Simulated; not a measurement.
Reaction (ligand exchange at the Si–N bond): `C=N[SiH](N)O` + `N[SiH](N)F` → `N[Si@H](O)N[Si@@H](N)F` + `C=N`

Isolated molecules relaxed with PBE0-D4/def2-TZVP; ΔE leaves out vibrations. CBS: MP2 limit from def2 TZ/QZ plus the TZ coupled-cluster correction, frozen cores. This one scheme is used for every species. DFT in def2-TZVPP. B3LYP here is the variant with VWN-RPA as its local correlation; programs differ in this. Each species was taken in one conformer, which may not be the lowest.

`C=N[SiH](N)O`:

Cartesian coordinates in Å:
```
C -1.034 1.627 -0.868
N -1.100 0.397 -0.614
Si 0.249 -0.611 -0.196
N 0.101 -1.371 1.327
O 1.587 0.349 -0.201
H -0.100 2.207 -0.854
H -1.942 2.188 -1.122
H 0.308 -1.696 -1.203
H -0.395 -2.246 1.385
H -0.053 -0.819 2.157
H 2.380 -0.024 0.188
```

`N[SiH](N)F`:

```xyz
9

N     0.288   -0.100   -1.408
Si    0.450   -0.150    0.282
N    -1.000    0.404    0.960
F     0.837   -1.677    0.582
H     0.862   -0.675   -2.002
H    -0.036    0.729   -1.877
H     1.530    0.637    0.922
H    -1.036    0.763    1.899
H    -1.896    0.070    0.642
```

`N[Si@H](O)N[Si@@H](N)F`:

Z-matrix (Å, degrees):
```
Si
O 1 1.635
N 1 1.742 2 106.0
N 1 1.706 2 116.8 3 -119.5
H 1 1.482 2 109.3 3 122.5
H 2 0.972 1 114.9 3 -3.0
Si 3 1.696 1 130.0 2 21.9
H 3 1.011 1 113.9 2 -168.4
H 4 1.007 1 119.2 2 -90.4
H 4 1.008 1 121.4 2 55.5
N 7 1.724 3 108.2 1 -40.6
F 7 1.599 3 114.6 1 73.3
H 7 1.481 3 108.8 1 -168.6
H 11 1.010 7 117.2 3 154.6
H 11 1.010 7 118.3 3 -69.7
```

`C=N`:

```xyz
5

C     0.279    0.068    0.265
N    -0.196   -0.545   -0.729
H    -0.229    0.878    0.802
H     1.267   -0.212    0.633
H    -1.121   -0.189   -0.971
```

```json
{"level": "PBE-D4", "ΔE (kJ/mol)": "-36.1", "difference from CCSD(T)/CBS": "-1.6"}
{"level": "r2SCAN-D4", "ΔE (kJ/mol)": "-33.9", "difference from CCSD(T)/CBS": "0.6"}
{"level": "PBE0-D4", "ΔE (kJ/mol)": "-35.5", "difference from CCSD(T)/CBS": "-1.0"}
{"level": "ωB97X-V", "ΔE (kJ/mol)": "-33.0", "difference from CCSD(T)/CBS": "1.5"}
{"level": "ωB97M-V", "ΔE (kJ/mol)": "-34.0", "difference from CCSD(T)/CBS": "0.5"}
{"level": "B2PLYP", "ΔE (kJ/mol)": "-29.4", "difference from CCSD(T)/CBS": "5.1"}
{"level": "PBE", "ΔE (kJ/mol)": "-30.7", "difference from CCSD(T)/CBS": "3.8"}
{"level": "r2SCAN", "ΔE (kJ/mol)": "-32.1", "difference from CCSD(T)/CBS": "2.4"}
{"level": "PBE0", "ΔE (kJ/mol)": "-30.5", "difference from CCSD(T)/CBS": "4.0"}
{"level": "B3LYP", "ΔE (kJ/mol)": "-25.6", "difference from CCSD(T)/CBS": "8.9"}
{"level": "HF/def2-TZVPP", "ΔE (kJ/mol)": "-18.9", "difference from CCSD(T)/CBS": "15.6"}
{"level": "MP2/def2-TZVPP", "ΔE (kJ/mol)": "-35.0", "difference from CCSD(T)/CBS": "-0.5"}
{"level": "CCSD/def2-TZVPP", "ΔE (kJ/mol)": "-34.9", "difference from CCSD(T)/CBS": "-0.4"}
{"level": "MP2/def2-QZVPP", "ΔE (kJ/mol)": "-32.9", "difference from CCSD(T)/CBS": "1.6"}
{"level": "HF/CBS(def2)", "ΔE (kJ/mol)": "-18.0", "difference from CCSD(T)/CBS": "16.5"}
{"level": "MP2/CBS(def2)", "ΔE (kJ/mol)": "-31.9", "difference from CCSD(T)/CBS": "2.6"}
{"level": "CCSD(T)/CBS", "ΔE (kJ/mol)": "-34.5", "difference from CCSD(T)/CBS": "0"}
```

Largest T1 diagnostic among the species: 0.012.

The D4 term adds −8.5 kJ/mol with B3LYP and −5.0 kJ/mol with PBE0; it sums over pairs of atoms, weighted by their polarisabilities, and B3LYP, whose exchange is more repulsive, gets the larger term. In def2-TZVPP, CCSD(T) changes the Hartree–Fock value by −18.7 kJ/mol (the triples alone add −2.7 kJ/mol) and MP2 changes it by −16.0 kJ/mol.

CCSD(T)/CBS has its own doubt, a few kJ/mol and more with outer-core shells, so smaller differences from it don't rank the levels.

Wall-clock times of runs on species here (5 to 15 atoms): PBE-D4/def2-TZVPP single point (4 runs), 1.2 to 3.5 s each on 2 to 4 threads, plus one NVIDIA H100 GPU for one of the runs; r2SCAN-D4/def2-TZVPP single point (4 runs), 2.2 to 4.7 s each on 2 to 4 threads, plus one NVIDIA H100 GPU for one of the runs; B97M-V/def2-TZVPP single point (2 runs), 3.2 to 9.5 s each on 2 threads; MP2/def2-QZVPP single point (3 runs), 4.6 to 21 s each on 2 to 4 threads, plus one NVIDIA H100 GPU for one of the runs; PBE0-D4/def2-TZVP relaxation (4 runs), 8.5 to 45 s each on 2 to 4 threads, plus one NVIDIA H100 GPU for one of the runs; PBE0-D4/def2-TZVP vibrational analysis (2 runs), 11 s to 1.8 min each on 2 threads. They ran on AMD EPYC 7R13 or Intel Xeon Platinum 8259CL (where recorded). Some hosts and some GPUs were shared, so the times are rough. The program was a development build.
